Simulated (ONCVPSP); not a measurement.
## PBE ONCV dataset for plutonium, fully relativistic all-electron reference.

* Element: plutonium
* Generator: ONCVPSP 4.0.1
* Type: optimised norm-conserving Vanderbilt (ONCV)
* Functional: PBE
* Relativity: fully relativistic
* Frozen core: [Xe] 4f14 5d10
* Valence charge: 16
* Reference configuration: 5f6 6s2 6p6 7s1.5 (charge +0.5)
* Partial waves: 6s+7s: rc 2.30 bohr, ncon 4, nbas 8, qcut 3.9 1/bohr, 2 projectors; 6p: rc 2.20 bohr, ncon 3, nbas 7, qcut 6.4 1/bohr, 3 projectors, debl 2.6 Ha; d scattering state at 0.22 Ha: rc 2.50 bohr, ncon 4, nbas 7, qcut 3.3 1/bohr, 1 projector; 5f: rc 1.50 bohr, ncon 5, nbas 10, qcut 11.9 1/bohr, local
* Local potential: the f channel
* Core correction: Teter function, fcfact 5.25, rcfact 1.45

Open shells are filled in proportion to 2j + 1.

All-electron outer shells of the reference configuration (PBE, scalar-relativistic, ld1.x):

```tsv
shell	level (eV)	outermost node (bohr)	outermost maximum (bohr)
6s	-51.98	0.75	1.29
6p	-25.35	0.85	1.56
7s	-6.30	1.69	3.38
5f	-4.90	0.42	0.99
6d	-3.93	1.03	2.42
7p	-2.92	2.17	4.80
```

(1) Does this generation succeed?

Answers

(1) No. ONCVPSP 4.0.1 stopped with "oncvpsp_r: lschvkbb convergence ERROR, n= 4 l= 3": the bound-state solver with the separable projectors failed.

Time and hardware: the ONCVPSP run behind this lasted 3.2 s of wall time on one thread (processor not recorded).
